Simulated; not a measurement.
Consider the substitution at a C–S bond: `C[S][Na]` + `O=C(O)C(F)(F)F` → `COC(=O)C(F)(F)F` + `[Na][SH]`.

Program: an electronic-structure code. Geometries: PBE0-D4/def2-TZVP. ΔE: electronic, gas phase. CBS: MP2 limit from def2 TZ/QZ plus the TZ coupled-cluster correction, frozen cores. Functionals use def2-TZVPP. For Na outer-core shells are correlated without core-valence functions, which leaves a few kJ/mol of doubt a bond. Each species was taken in one conformer, which may not be the lowest.

```csv
level,ΔE (kJ/mol),difference from CCSD(T)/CBS
revPBE-D4,3.7,7.7
r2SCANh-D4,-5.4,-1.4
CAM-B3LYP-D4,-9.8,-5.8
B2PLYP,-5.0,-1.0
BLYP,-3.4,0.6
PBE0,-0.3,3.7
LC-ωPBE,-3.3,0.7
MP2/def2-TZVPP,-1.4,2.6
CCSD/def2-TZVPP,-7.6,-3.6
HF/CBS(def2),-14.6,-10.6
CCSD(T)/CBS,-4.0,0
```

Q: What do rigid-rotor, harmonic-oscillator terms from PBE0-D4/def2-TZVP frequencies (298.15 K, 1 bar) make of the CCSD(T)/CBS value? (Estimate.)

A: Computed: ΔZPE = -5.7 kJ/mol, ΔH = -9.1 kJ/mol, ΔS = -13 J/(mol·K), ΔG = -5.3 kJ/mol. Modes under 50 cm⁻¹ make the entropy rough.

Largest T1 diagnostic among the species: 0.014.

In def2-TZVPP, CCSD(T) changes the Hartree–Fock value by +7.1 kJ/mol (the triples alone add +0.8 kJ/mol) and MP2 changes it by +12.5 kJ/mol. Leaving LDA and LC-ωPBE aside and taking each functional with its dispersion term where it has one, the values spread over 13.5 kJ/mol, from CAM-B3LYP-D4 to revPBE-D4. LDA lies −6.9 kJ/mol from PBE without D4. From BLYP to BHLYP (50 % exact exchange), in def2-TZVPP and without D4, ΔE moves by −5.6 kJ/mol.

CCSD(T)/CBS has its own doubt, a few kJ/mol and more with outer-core shells, so smaller differences from it don't rank the levels.

Wall-clock times of runs on species here (3 to 11 atoms): revPBE-D4/def2-TZVPP single point (4 runs), 0.55 to 2.1 s each on 2 to 4 threads, plus one NVIDIA H100 GPU for one of the runs; PBE0-D4/def2-TZVP vibrational analysis (4 runs), 5.5 to 99 s each on 2 to 4 threads, plus one NVIDIA H100 GPU for one of the runs. They ran on AMD EPYC 7R13 or Arm Neoverse V2 (where recorded). Some hosts and some GPUs were shared, so the times are rough. The program was a development build.
